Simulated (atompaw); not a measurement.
## PBEsol PAW (atompaw) dataset for arsenic (As), non-relativistic all-electron reference.

As (Z = 33), PAW, made with atompaw 4.2.0.5 (PBEsol, non-relativistic). Core [Ar] 3d10, reference 4s2 4p2.5 (charge +0.5). Waves: 4s (bound): rc 1.75 bohr; 4s channel at 0.05 Ry: rc 1.75 bohr; 4p (bound): rc 1.70 bohr; 4p channel at 0.75 Ry: rc 1.75 bohr. Local part: troulliermartins scheme with l = 2 at 0 Ry, radius 1.30 bohr. Core correction: smooth core density matched at 1.40 bohr. Augmentation charge: gaussian compensation charge, radius 1.40 bohr; PAW radius 1.75 bohr; waves and projectors: custom rrkj vanderbiltortho.

All-electron outer shells of the reference configuration (PBEsol, non-relativistic, ld1.x):

| shell | level (eV) | outermost node (bohr) | outermost maximum (bohr) |
| --- | --- | --- | --- |
| 4s | -18.29 | 0.75 | 1.63 |
| 4p | -9.13 | 0.78 | 1.95 |

Task: Does the generator finish with these settings?

Result: No. atompaw 4.2.0.5 stopped with "atompaw: The overlap operator has at least one negative eigenvalue!": the overlap operator built from these waves and projectors is not positive definite.

Cost: the atompaw run behind this lasted 0.28 s of wall time on one thread (processor not recorded).
